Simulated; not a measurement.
H3AlCl3N, charge +1, doublet, geometry from GFN2-xTB (such geometries of metal compounds can be far from the true shape) (a state made from the parent by changing its charge; the spin is typed, not shown lowest).

The input:
Input:
```yaml
crystal:
  periodic: [false, false, false]
  atoms:
    - {symbol: Al, position_ang: [0.00085012, -0.01176619, -0.01249503]}
    - {symbol: Cl, position_ang: [1.98308457, 0.46306862, 0.29745726]}
    - {symbol: Cl, position_ang: [-0.90862762, -1.04601420, 1.52177131]}
    - {symbol: Cl, position_ang: [-1.13905497, 1.47702095, -0.86977047]}
    - {symbol: N, position_ang: [0.10292687, -1.42456968, -1.51281343]}
    - {symbol: H, position_ang: [-0.82124990, -1.76912089, -1.78726367]}
    - {symbol: H, position_ang: [0.64816276, -2.24633030, -1.23791628]}
    - {symbol: H, position_ang: [0.53971378, -1.05888185, -2.36347833]}
basis:
  gaussian:
    orbitals: 6-31G*
    fitting: {mean_field: cc-pVTZ-JKFIT, correlation: cc-pVTZ-RIFIT}
total_charge: 1
magnetization: {spin_polarized: true, initial_magnetization: 1}
correlation: {method: mp2}
```

Question: Predict the total energy from MP2/6-31G* in the program.

Answer: -1677.0216 Eh

Question: Predict the SCF-reference <S^2> from MP2/6-31G*.

Answer: 0.758

Question: What number of basis functions does MP2/6-31G* give?

Answer: 97

Question: Predict the MP2 correlation energy from MP2/6-31G*.

Answer: -0.5878 Eh

Question: Roughly what does it cost on one core?

Answer: about 30 core-seconds (a rough figure).
